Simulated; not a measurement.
Q: Species: the polonium ion Po3+. Configuration: [Xe] 4f14 5d8 6s2 6p1 5f2 (not the ground configuration). Calculated with a radial shooting solver on a logarithmic mesh with Libxc functionals: Dirac Kohn-Sham, BLYP, spin-unpolarised, spherical densities, point nucleus; open shells fill j = l - 1/2 first. Some entries of the table are withheld. Estimate them.

orbital  occ.  eigenvalue (Ry)  <r> (bohr)
1s1/2       2        -6847.686     0.01553
2s1/2       2        -1237.410     0.06464
2p1/2       2        -1189.404     0.05291
2p3/2       4        -1008.764     0.06208
3s1/2       2        -302.6894      0.1681
3p1/2       2        -281.0151         (1)
3p3/2       4        -240.4260         (2)
3d3/2       4        -205.1077      0.1521
3d5/2       6        -196.5383      0.1571
4s1/2       2        -72.82156      0.3698
4p1/2       2        -63.36099      0.3703
4p3/2       4        -53.28543      0.4052
4d3/2       4        -37.94786      0.4078
4d5/2       6        -36.06797      0.4188
4f5/2       6        -16.11185      0.4254
5s1/2       2        -15.67436      0.8051
4f7/2       8        -15.67139      0.4314
5p1/2       2        -12.31745      0.8518
5p3/2       4        -10.26817      0.9352
5d3/2       4         -5.46836       1.109
5d5/2       4         -5.19182       1.142
6s1/2       2         -3.60922       1.848
6p1/2       1         -2.73539       2.091
6p3/2       0         -2.41873       2.296
5f5/2       2         -1.14219         (3)
5f7/2       0         -1.13072         (4)

A: 
(1) 3p1/2 <r> (bohr): 0.1587
(2) 3p3/2 <r> (bohr): 0.1754
(3) 5f5/2 <r> (bohr): 2.494
(4) 5f7/2 <r> (bohr): 2.532

Cost: the calculation behind this took 0.26 s of wall time on one thread (processor not recorded).
